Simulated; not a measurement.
Reaction (cleavage of the P–Si bond): `C=C(O)[SiH2]P` + `OCS` → `OCSP` + `C=C(O)[SiH3]`

Program: an electronic-structure code. Geometries: PBE0-D4/def2-TZVP. ΔE: electronic, gas phase. CCSD(T)/CBS is the MP2 limit (def2-TZVPP, def2-QZVPP) plus CCSD(T) − MP2 in def2-TZVPP, frozen cores. DFT in def2-TZVPP. B3LYP here is the variant with VWN-RPA as its local correlation; programs differ in this. HSE06 is defined as in plane-wave codes. One conformer a species, not always the lowest.

`C=C(O)[SiH2]P`:

```xyz
12

C     0.110   -1.624    0.978
C     0.483   -0.645    0.153
O     1.752   -0.160    0.066
Si   -0.724    0.220   -0.997
P    -0.931    2.426   -0.593
H     0.811   -2.114    1.651
H    -0.916   -1.964    0.997
H     2.321   -0.635    0.683
H    -0.269    0.070   -2.404
H    -2.047   -0.431   -0.824
H    -1.068    2.242    0.809
H     0.476    2.614   -0.520
```

`OCS`:

Z-matrix (Å, degrees):
```
C
S 1 1.793
O 1 1.405 2 110.6
H 1 1.095 2 109.2 3 123.4
H 1 1.097 2 104.5 3 -120.8
H 2 1.343 1 96.4 3 -70.0
H 3 0.962 1 108.1 2 177.5
```

`OCSP`:

```xyz
9

O    -0.143   -0.974    1.312
C    -0.682    0.224    0.868
S    -1.249    0.234   -0.871
P     0.524    0.119   -1.979
H     0.684   -1.131    0.845
H     0.007    1.067    0.990
H    -1.585    0.410    1.452
H     1.138   -1.009   -1.362
H     1.308    1.061   -1.254
```

`C=C(O)[SiH3]`:

Cartesian coordinates in Å:
```
C 0.684 -1.094 -0.969
C 0.519 0.011 -0.244
O 1.531 0.931 -0.196
Si -1.068 0.322 0.704
H 1.601 -1.277 -1.519
H -0.102 -1.834 -1.022
H 1.285 1.675 0.357
H -0.765 0.482 2.153
H -1.998 -0.812 0.493
H -1.688 1.595 0.243
```

```json
{"level": "LDA (SPW92)", "ΔE (kJ/mol)": "9.9", "difference from CCSD(T)/CBS": "-3.0"}
{"level": "PBE-D4", "ΔE (kJ/mol)": "9.9", "difference from CCSD(T)/CBS": "-3.0"}
{"level": "revPBE-D4", "ΔE (kJ/mol)": "7.6", "difference from CCSD(T)/CBS": "-5.3"}
{"level": "BLYP-D4", "ΔE (kJ/mol)": "5.1", "difference from CCSD(T)/CBS": "-7.8"}
{"level": "r2SCAN-D4", "ΔE (kJ/mol)": "10.7", "difference from CCSD(T)/CBS": "-2.2"}
{"level": "B97M-V", "ΔE (kJ/mol)": "13.2", "difference from CCSD(T)/CBS": "0.3"}
{"level": "PBE0-D4", "ΔE (kJ/mol)": "14.0", "difference from CCSD(T)/CBS": "1.1"}
{"level": "B3LYP-D4", "ΔE (kJ/mol)": "9.1", "difference from CCSD(T)/CBS": "-3.8"}
{"level": "r2SCANh-D4", "ΔE (kJ/mol)": "12.0", "difference from CCSD(T)/CBS": "-0.9"}
{"level": "r2SCAN0-D4", "ΔE (kJ/mol)": "13.6", "difference from CCSD(T)/CBS": "0.7"}
{"level": "HSE06-D4", "ΔE (kJ/mol)": "13.9", "difference from CCSD(T)/CBS": "1.0"}
{"level": "BHLYP-D4", "ΔE (kJ/mol)": "12.3", "difference from CCSD(T)/CBS": "-0.6"}
{"level": "CAM-B3LYP-D4", "ΔE (kJ/mol)": "12.2", "difference from CCSD(T)/CBS": "-0.7"}
{"level": "ωB97X-V", "ΔE (kJ/mol)": "13.9", "difference from CCSD(T)/CBS": "1.0"}
{"level": "ωB97M-V", "ΔE (kJ/mol)": "11.8", "difference from CCSD(T)/CBS": "-1.1"}
{"level": "PBE-QIDH", "ΔE (kJ/mol)": "15.7", "difference from CCSD(T)/CBS": "2.8"}
{"level": "PBE", "ΔE (kJ/mol)": "10.2", "difference from CCSD(T)/CBS": "-2.7"}
{"level": "revPBE", "ΔE (kJ/mol)": "10.9", "difference from CCSD(T)/CBS": "-2.0"}
{"level": "BLYP", "ΔE (kJ/mol)": "6.7", "difference from CCSD(T)/CBS": "-6.2"}
{"level": "PBE0", "ΔE (kJ/mol)": "14.0", "difference from CCSD(T)/CBS": "1.1"}
{"level": "B3LYP", "ΔE (kJ/mol)": "9.8", "difference from CCSD(T)/CBS": "-3.1"}
{"level": "r2SCANh", "ΔE (kJ/mol)": "11.7", "difference from CCSD(T)/CBS": "-1.2"}
{"level": "r2SCAN0", "ΔE (kJ/mol)": "13.3", "difference from CCSD(T)/CBS": "0.4"}
{"level": "HSE06", "ΔE (kJ/mol)": "13.8", "difference from CCSD(T)/CBS": "0.9"}
{"level": "BHLYP", "ΔE (kJ/mol)": "12.2", "difference from CCSD(T)/CBS": "-0.7"}
{"level": "CAM-B3LYP", "ΔE (kJ/mol)": "12.1", "difference from CCSD(T)/CBS": "-0.8"}
{"level": "LC-ωPBE", "ΔE (kJ/mol)": "17.8", "difference from CCSD(T)/CBS": "4.9"}
{"level": "HF/def2-SVP", "ΔE (kJ/mol)": "26.9", "difference from CCSD(T)/CBS": "14.0"}
{"level": "MP2/def2-SVP", "ΔE (kJ/mol)": "27.7", "difference from CCSD(T)/CBS": "14.8"}
{"level": "CCSD/def2-SVP", "ΔE (kJ/mol)": "28.3", "difference from CCSD(T)/CBS": "15.4"}
{"level": "HF/def2-TZVPP", "ΔE (kJ/mol)": "14.2", "difference from CCSD(T)/CBS": "1.3"}
{"level": "MP2/def2-TZVPP", "ΔE (kJ/mol)": "14.7", "difference from CCSD(T)/CBS": "1.8"}
{"level": "SCS-MP2/def2-TZVPP", "ΔE (kJ/mol)": "13.2", "difference from CCSD(T)/CBS": "0.3"}
{"level": "CCSD/def2-TZVPP", "ΔE (kJ/mol)": "18.2", "difference from CCSD(T)/CBS": "5.3"}
{"level": "CCSD(T)/def2-TZVPP", "ΔE (kJ/mol)": "16.4", "difference from CCSD(T)/CBS": "3.5"}
{"level": "HF/def2-QZVPP", "ΔE (kJ/mol)": "13.3", "difference from CCSD(T)/CBS": "0.4"}
{"level": "MP2/def2-QZVPP", "ΔE (kJ/mol)": "12.3", "difference from CCSD(T)/CBS": "-0.6"}
{"level": "HF/CBS(def2)", "ΔE (kJ/mol)": "13.2", "difference from CCSD(T)/CBS": "0.3"}
{"level": "MP2/CBS(def2)", "ΔE (kJ/mol)": "11.1", "difference from CCSD(T)/CBS": "-1.8"}
{"level": "CCSD/CBS(def2)", "ΔE (kJ/mol)": "14.7", "difference from CCSD(T)/CBS": "1.8"}
{"level": "CCSD(T)/CBS", "ΔE (kJ/mol)": "12.9", "difference from CCSD(T)/CBS": "0"}
```

Largest T1 diagnostic among the species: 0.013.

From PBE to PBE0 (25 % exact exchange), in def2-TZVPP and without D4, ΔE moves by +3.9 kJ/mol. At CCSD(T), def2-SVP lies +13.7 kJ/mol from the extrapolated value and def2-TZVPP +3.5 kJ/mol.

CCSD(T)/CBS has its own doubt, a few kJ/mol and more with outer-core shells, so smaller differences from it don't rank the levels.

Wall-clock times of runs on species here (7 to 12 atoms): revPBE-D4/def2-TZVPP single point (4 runs), 0.95 to 4.3 s each; PBE0-D4/def2-TZVPP single point (4 runs), 1.2 to 7 s each; CCSD(T)/def2-SVP single point (4 runs), 0.7 to 7 s each; r2SCANh-D4/def2-TZVPP single point (4 runs), 1.9 to 9.5 s each; wB97M-V/def2-TZVPP single point (4 runs), 3.8 to 21 s each; PBE0-D4/def2-TZVP vibrational analysis (4 runs), 35 s to 4.5 min each. They ran on 2 to 4 threads of various Arm Neoverse and Intel Xeon processors. The hosts were shared, and the program was a development build.
